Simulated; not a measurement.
System: CH$_{6}$FO, charge 1, multiplicity 1. It need not be the lowest isomer of its formula. SMILES: C[OH2+].F
Geometry from a B3LYP-D3(BJ)/def2-TZVP optimisation:
```
O
H 1 0.9736
H 1 1.0030 2 110.87
C 1 1.5017 2 113.65 3 -129.77
H 4 1.0841 1 104.89 2 -175.39
H 4 1.0843 5 111.50 1 -113.68
H 4 1.0856 5 112.69 6 -128.30
F 3 1.5572 1 172.46 2 -101.29
H 8 0.9348 3 134.36 1 -159.39
```
Charge +1, spin multiplicity 1.

Parts of the frozen-core correlation energy in 6-31G (hartree). Frozen orbitals: 3; correlated occupied orbitals by spin: 11 and 11; virtual: 25 and 25. Spin-orbit coupling is left out. No relativistic terms.

```tsv
term	value
reference (HF)	-215.31296
MP2 opposite-spin	-0.26467
MP2 same-spin	-0.07929
CCSD correlation	-0.36711
(T)	-0.00436
T1 diagnostic	0.008
largest doubles amplitude	0.043
```
